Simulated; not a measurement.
The structure below was handed to an optimiser as a first guess. Ge(CH3)4, start shape: tetrahedral.

```xyz
17

Ge     0.0000     0.0000     0.0000
C      0.0000     0.0000     2.0339
H     -1.0275     0.0000     2.3977
H      0.5137    -0.8898     2.3977
H      0.5137     0.8898     2.3977
C      1.9176     0.0000    -0.6780
H      2.6031     0.0000     0.1695
H      2.0894    -0.8898    -1.2836
H      2.0894     0.8898    -1.2836
C     -0.9588     1.6607    -0.6780
H     -0.5371     1.9577    -1.6382
H     -2.0201     1.4440    -0.7992
H     -0.8337     2.4715     0.0397
C     -0.9588    -1.6607    -0.6780
H     -0.5371    -1.9577    -1.6382
H     -0.8337    -2.4715     0.0397
H     -2.0201    -1.4440    -0.7992
```
Charge 0, spin multiplicity 1.

Level of theory: PBE0/def2-TZVP, restricted.

After 9 energy evaluations the energy has fallen by 4.47 kcal/mol and the intended bonds are there, in a shape that is tetrahedral. The end point (C3v, with one methyl group eclipsed on a tetrahedral GeC4 frame): first-order saddle, 126i cm⁻¹. The lowest imaginary mode moves mainly H8, H9, H7.
Pushed off the saddle, the structure relaxes by a further 0.93 kcal/mol and now the bonds are those of the previous point, in a shape that is tetrahedral (now against before: another conformation, C–Ge–C–H torsions 60° against 0/60°). The end point (Td): minimum.

Final geometry:
```xyz
17

Ge    -0.0003     0.0000     0.0001
C     -0.0842    -0.0853     1.9571
H     -1.1213    -0.0874     2.2988
H      0.3984    -0.9931     2.3248
H      0.4205     0.7743     2.4028
C      1.8745     0.0000    -0.5739
H      2.4046     0.8603    -0.1602
H      2.3808    -0.9071    -0.2377
H      1.9447     0.0468    -1.6625
C     -0.8735     1.6419    -0.6210
H     -0.8385     1.7093    -1.7103
H     -1.9203     1.6629    -0.3111
H     -0.3774     2.5227    -0.2082
C     -0.9167    -1.5566    -0.7622
H     -0.8807    -1.5296    -1.8532
H     -0.4460    -2.4835    -0.4279
H     -1.9645    -1.5757    -0.4554
```

Bonds are judged by distance (1.2 times the sum of covalent radii, 1.32 for bridging hydrogen, 1.5 where pieces are held stiffly; atoms across a flat four-ring of two O, N, S or halogen bridges, and doubly bridged s-block atoms, are not joined).
